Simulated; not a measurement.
Species: Cd4+. Configuration: [Kr] 4d8 (the NIST ground configuration). All-electron calculation, Dirac Kohn-Sham, PBE, spin-unpolarised, spherical densities, point nucleus; open shells are shared between the two j in proportion to 2j + 1; speed of light set to 411.108 atomic units (3 times the physical value, a model run). Program: a radial shooting solver on a logarithmic mesh with Libxc functionals.

Normalised radial functions P(r) = r R(r) (large component), r in bohr:

```
   r/bohr * 4d5/2 (the largest magnitude, 1.01, reaches the edge; | marks zero)
 0.001362                             *
 0.001759                             *
  0.00229                             *
 0.002958                             *
 0.003852                             *
 0.005016                             *
 0.006479                             *
 0.008437                             *
   0.0109                             *
  0.01419                             *
  0.01848                             *
  0.02387                             *
  0.03108                             |*
  0.04015                             |*
  0.05228                             | *
  0.06808                             |  *
  0.08794                             |     *
   0.1145                             |        *
   0.1479                             |           *
   0.1926                             |             *
   0.2508                             |            *
    0.324                             |        *
   0.4218                            *|
   0.5449                 *           |
   0.7096      *                      |
   0.9239  *                          |
    1.193    *                        |
    1.554           *                 |
    2.007                   *         |
    2.614                         *   |
    3.404                            *|
```

4d5/2: eigenvalue -63.088 eV, 1 radial node at r = 0.414 bohr, <r> = 1.15 bohr, 90 % of the charge inside 1.76 bohr.

The calculation behind this took 0.14 s on one thread (processor not recorded).
